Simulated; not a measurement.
A set of 12 reactions (ligand exchange), with CCSD(T)/CBS values in kJ/mol:

| reaction | ΔE |
| --- | --- |
| `COB(Cl)Cl` + CH₃NH₂ → `CNB(Cl)Cl` + CH₃OH | -0.9 |
| `BOC(O)O` + `O[SiH2][GeH3]` → `BO[SiH2][GeH3]` + `OC(O)O` | -2.8 |
| `C[Si](C)(F)S` + H₂Se → `C[Si](C)(F)[SeH]` + H₂S | -4.1 |
| `[SiH3]BOCS` + H–F → `FBOCS` + SiH₄ | -165.8 |
| `[F][GeH2][O][GeH3]` + `O[SiH](F)F` → `F[SiH](F)[O][GeH3]` + `[OH][GeH2][F]` | -6.7 |
| `[NH2][Ge]([Cl])([Cl])[Cl]` + NH₃ → `[NH2][Ge]([NH2])([Cl])[Cl]` + HCl | 40.9 |
| `SS[SiH2]Cl` + NH₃ → `N[SiH2]SS` + HCl | 40.8 |
| `C[CH2][Ge][O]C` + H₂S → `C[O][Ge][SH]` + `CC` | -114.4 |
| `SB(S)Cl` + CH₃OH → `COB(S)S` + HCl | -41.9 |
| `BC[SiH2]CC` + H₂Se → `CC[SiH2][SeH]` + `BC` | -51.2 |
| `O[SiH](F)[AlH2]` + H–F → `O[SiH](F)F` + `[AlH3]` | -175.2 |
| `O[SiH2][AlH][SiH3]` + `O[SiH2][AlH2]` → `[AlH2][SiH2][O][AlH][SiH3]` + `O[SiH3]` | -224.3 |

Calculated with an electronic-structure code (gas phase, PBE0-D4/def2-TZVP geometries, no zero-point term in ΔE). CCSD(T)/CBS is the MP2 limit (def2-TZVPP, def2-QZVPP) plus CCSD(T) − MP2 in def2-TZVPP, frozen cores. This one scheme is used for every species. Functionals use def2-TZVPP. B3LYP here is the variant with VWN-RPA as its local correlation; programs differ in this. For Ge, Se outer-core shells are correlated without core-valence functions, which leaves a few kJ/mol of doubt a bond. Scalar relativity is left out up to krypton. One conformer a species, not always the lowest. Close contacts that the SMILES don't draw, and that count in the energies: H···Al 1.82 Å in `[AlH2][SiH2][O][AlH][SiH3]`.

(1) Give the mean, mean absolute and largest difference (level minus CCSD(T)/CBS, kJ/mol) for: PBE-D4, PBE0-D4, ωB97M-V, PBE, B3LYP, HF/def2-TZVPP, MP2/def2-TZVPP, SCS-MP2/def2-TZVPP, CCSD/def2-TZVPP, CCSD(T)/def2-TZVPP, MP2/def2-QZVPP, SCS-MP2/def2-QZVPP, HF/CBS(def2), MP2/CBS(def2). (Best estimate.)

The largest T1 diagnostic in the set is 0.015, for `C[O][Ge][SH]` (customary mark 0.02).

CCSD(T)/CBS is a level of theory with its own doubt, and the functionals carry their triple-zeta basis error, so these figures describe this set and don't rank the functionals.

Answers

(1) Computed: 
| level | mean | mean absolute | largest |
| --- | --- | --- | --- |
| PBE-D4 | 3.6 | 6.1 | 23.1 |
| PBE0-D4 | 1.8 | 4.0 | 14.8 |
| ωB97M-V | -1.9 | 3.9 | -12.1 |
| PBE | 4.0 | 6.6 | 20.5 |
| B3LYP | 0.3 | 7.1 | 28.6 |
| HF/def2-TZVPP | -3.0 | 13.2 | 46.2 |
| MP2/def2-TZVPP | -2.1 | 2.8 | -10.8 |
| SCS-MP2/def2-TZVPP | -2.0 | 2.5 | -12.1 |
| CCSD/def2-TZVPP | -0.6 | 3.9 | 10.1 |
| CCSD(T)/def2-TZVPP | -0.4 | 2.4 | -4.9 |
| MP2/def2-QZVPP | -2.0 | 3.3 | -12.6 |
| SCS-MP2/def2-QZVPP | -1.8 | 2.4 | -11.4 |
| HF/CBS(def2) | -3.4 | 13.4 | 44.1 |
| MP2/CBS(def2) | -1.7 | 3.7 | -12.7 |

Wall times of runs on species here (2 to 16 atoms): PBE-D4/def2-TZVPP single point (40 runs), 0.2 to 7.5 s each on 2 to 4 threads, plus one NVIDIA H100 GPU for 2 of the runs; CCSD(T)/def2-QZVPP single point (12 runs), 0.75 s to 4.8 min each on 2 threads, plus one NVIDIA H100 GPU for 3 of the runs; MP2/def2-QZVPP single point (28 runs), 4.3 to 49 s each on 2 to 4 threads, plus one NVIDIA H100 GPU for 2 of the runs; PBE0-D4/def2-TZVP vibrational analysis (32 runs), 1.2 s to 5.4 min each on 2 to 4 threads, plus one NVIDIA H100 GPU for 2 of the runs. They ran on various AMD EPYC, Arm Neoverse and Intel Xeon processors (where recorded). Some hosts and some GPUs were shared, and the program was a development build.
